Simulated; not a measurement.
Input (B3LYP/def2-TZVPD):

Input:
```yaml
crystal:
  periodic: [false, false, false]
  atoms:
    - {symbol: Au, position_ang: [-0.00000000, -0.00000000, -0.01933333]}
    - {symbol: H, position_ang: [0.00000000, 0.00000000, 1.52733346]}
basis:
  gaussian:
    orbitals: def2-TZVPD
hamiltonian:
  xc: {name: B3LYP}
total_charge: -1
magnetization: {spin_polarized: true, initial_magnetization: 1}
```

Output:

```
Functional definition: B3LYP
integrals: 0.01 GiB planned
451 factors; their error is unknown
mean field: 0.14 GiB planned
mean field evaluation 1: about -3700.9800 eV, gradient 5.3e1 eV
mean field evaluation 2: about -3692.0042 eV, gradient 7.4e1 eV
mean field evaluation 4: about -3711.4294 eV, gradient 3.0e0 eV
mean field evaluation 8: about -3711.4906 eV, gradient 2.1e-2 eV
mean field -3711.49057267 eV, -136.3947628070 hartree, gradient 2.3e-5 eV, S^2 0.753199; 0 other end points of the search recorded, 0 dependent functions left out
reference -3711.49073490 eV, -136.3947687686 hartree; 11, 10 occupied and 41, 42 virtual orbitals, 451 factors
Total energy: -3711.49073490 eV, -136.3947687686 hartree
```

This state (charge -1, doublet) is run at the relaxed geometry of the species with charge 0 and multiplicity 1.
